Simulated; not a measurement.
Species: No12+. Configuration: [Hg] 5f6 6p4 (not the ground configuration).

Method: scalar-relativistic Kohn-Sham, BLYP, spin-polarised, spherical densities, finite nucleus; open shells are filled with parallel spins first (spin-orbit coupling, left out, can overturn this in heavy ions); Fermi nuclear charge, rms radius 5.9 fm (estimated from 0.836 A^(1/3) + 0.57 fm); computed with a radial shooting solver on a logarithmic mesh with Libxc functionals.

Energy parts (eV):
part                       energy
total                  -993236.58
kinetic                1227786.86
electron-nucleus      -2548654.00
Hartree                 342965.51
exchange-correlation    -15334.95

Orbitals (lengths in bohr, moments of r in powers of bohr; <r^-3> diverges for s and p1/2; r(max) is where P^2 peaks):
orbital  occ.  eigenvalue (eV)  <r^-3>   <1/r>    r(max)
1s up       1        -150184.3       -   149.8  0.006633
1s down     1        -150184.1       -   149.8  0.006633
2s up       1        -29452.19       -   35.39   0.04084
2s down     1        -29452.04       -   35.39   0.04084
2p up       3        -23495.81   74720   27.63   0.03612
2p down     3        -23495.61   74720   27.63   0.03612
3s up       1        -7847.739       -   12.89    0.1166
3s down     1        -7846.293       -   12.89    0.1166
3p up       3        -6231.904   18890   10.75    0.1221
3p down     3        -6230.351   18900   10.75    0.1221
3d up       5        -5048.065    1885   9.832    0.1004
3d down     5        -5046.806    1886   9.833    0.1004
4s up       1        -2283.529       -   5.656    0.2583
4s down     1        -2282.523       -   5.654    0.2584
4p up       3        -1757.589    5252   4.818    0.2814
4p down     3        -1756.718    5250   4.817    0.2814
4d up       5        -1306.406   487.5   4.342    0.2837
4d down     5        -1305.424   487.4   4.342    0.2838
4f up       7        -856.8235   113.2   4.003    0.2416
4f down     7        -855.3683   113.2   4.004    0.2418
5s up       1        -705.9681       -   2.644    0.5226
5s down     1        -701.6716       -   2.653    0.5217
5p up       3        -534.1156    1416   2.247    0.5857
5p down     3        -528.9349    1427   2.255    0.5846
5d up       5        -374.4477   115.5   1.926    0.6468
5d down     5        -368.6985   116.4   1.932    0.6452
5f up       6        -222.3713   19.35   1.542    0.7358
5f down     0        -216.2964   19.46   1.544    0.7333
6s up       1        -265.9145       -   1.269     1.031
6s down     1        -260.1384       -   1.263     1.031
6p up       3        -212.3935   367.8   1.075     1.188
6p down     1        -207.3565   358.4   1.063     1.192
6d up       0        -160.0347   28.30  0.8968     1.399
6d down     0        -156.2145   26.94  0.8794     1.413
6f up       0        -111.5950   4.851  0.7085     1.789
6f down     0        -109.4953   4.552  0.6898     1.826
7s up       0        -137.5939       -  0.7016     1.909
7s down     0        -135.6895       -  0.6908     1.932
7p up       0        -116.5725   138.8  0.6145     2.190
7p down     0        -115.1998   135.3  0.6075     2.217

The highest occupied level is 6p down at -207.36 eV. The configuration is held as typed, so some empty levels lie below it. The density falls to 0.001 e/bohr^3 at r = 2.46 bohr. Spin moment in Bohr magnetons: 8. The electron density at the nucleus is 1.638e+07 e/bohr^3 (large components only). Summed over all electrons, <r^2> = 26.27 bohr^2, which gives a Langevin (diamagnetic) susceptibility term of -20.8 x 10^-6 cm^3/mol.

The calculation behind this took 0.32 s of wall time on one thread (processor not recorded).
